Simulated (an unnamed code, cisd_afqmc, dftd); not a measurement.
Species: C₂H₄NO, charge 0, doublet. C2H4NO (SMILES C(=O)[N]C, doublet).
B3LYP-D3(BJ)/def2-TZVP minimum from the unnamed code:
```xyz
8

N      0.8156    -0.2037     0.2483
C      0.1163    -1.4533     0.2472
C      0.1755     0.8917    -0.2733
O     -1.0292     1.0684    -0.2066
H     -0.9107    -1.3768    -0.1161
H      0.6803    -2.1450    -0.3928
H      0.1436    -1.8848     1.2511
H      0.8608     1.6550    -0.6712
```
Charge 0, spin multiplicity 2.

Quantity: enthalpy of formation at 298 K (by atomisation, with harmonic B3LYP-D3(BJ) thermal terms and the atoms' measured values of the G2/97 table; no spin-orbit terms), in kJ/mol. Radicals and triplets start from unrestricted determinants; spin-orbit coupling is neglected. Correlated methods leave the cores frozen. No relativity. The Monte Carlo rows (phaseless AFQMC, CISD trial, step 0.005/hartree) carry one-sigma bars that omit the constraint's bias. Outlying blocks are dropped, and bars are widened where a walk drifts. Over all cases where full CI ran beside it in this data, AFQMC minus full CI had a median of +0.1 mEh and passed +0.4 mEh in a tenth of the cases. CBS(X,Y): correlation extrapolated as X^-3, Hartree-Fock from the larger set (Q,5: extrapolated as (X+1)exp(-9√X)). A bracket is a step between two methods taken in the basis named. For partners of very few electrons the exact lower level stands in for a higher one. The UHF reference of C2H4NO (C[N]C=O, doublet) is spin-contaminated (<S^2> up to 0.14 over the pure value in the sets run).

| level | program | enthalpy of formation at 298 K (kJ/mol) |
|---|---|---|
| HF/CBS(cc-pVQZ,cc-pV5Z) | unnamed code | 1015.5 |
| PBE0-D3(BJ)/def2-TZVPD | unnamed code + dftd3 | 9.2 |
| MP2/cc-pV5Z | unnamed code | 44.0 |
| CCSD/cc-pVQZ | unnamed code | 158.8 |
| AFQMC/CISD/cc-pVTZ | cisd_afqmc | 152.0 ± 1.4 |
| CCSD(T)/CBS(cc-pVTZ,cc-pVQZ) + [AFQMC/CISD - CCSD(T)]/cc-pVTZ | unnamed code + cisd_afqmc | 61.8 ± 1.4 |
